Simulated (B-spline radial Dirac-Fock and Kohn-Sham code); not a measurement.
Hs⁹⁸⁺: scattering cross sections and density moments

System: Hs⁹⁸⁺ in the configuration 1s2 2s2 2p6 (predicted ground configuration).

Calculated with a B-spline atomic structure program, using relativistic Hartree-Fock (Dirac-Fock) wave functions, averaged over the configuration.

- Sum of ⟨r⟩: 0.3558 bohr
- Sum of ⟨r²⟩: 0.01782 bohr²
- Sum of ⟨1/r⟩: 634.06 per bohr
- Langevin diamagnetic susceptibility: -0.0141 × 10⁻⁶ cm³/mol
- Lamb shielding (α²/3)Σ⟨1/r⟩: 11250 ppm

Coherent scattering is the Thomson cross section weighted by f₀², without anomalous dispersion; incoherent scattering is Klein-Nishina weighted by S. The Lamb formula is the non-relativistic shielding expression. Electron correlation is left out. A dash stands where the photon energy is too low for the impulse approximation behind that column.

| hν (keV) | coherent (b) | incoherent (b) | incoherent per electron (b) |
| --- | --- | --- | --- |
| 1 | 66.52 | – | – |
| 2 | 66.50 | – | – |
| 10 | 65.96 | – | – |
| 50 | 54.57 | – | – |
| 100 | 34.84 | – | – |
| 200 | 14.72 | – | – |
| 500 | 3.612 | 2.289 | 0.229 |
| 1000 | 1.076 | 1.901 | 0.190 |

Incoherent scattering overtakes coherent scattering between 500 and 1000 keV.
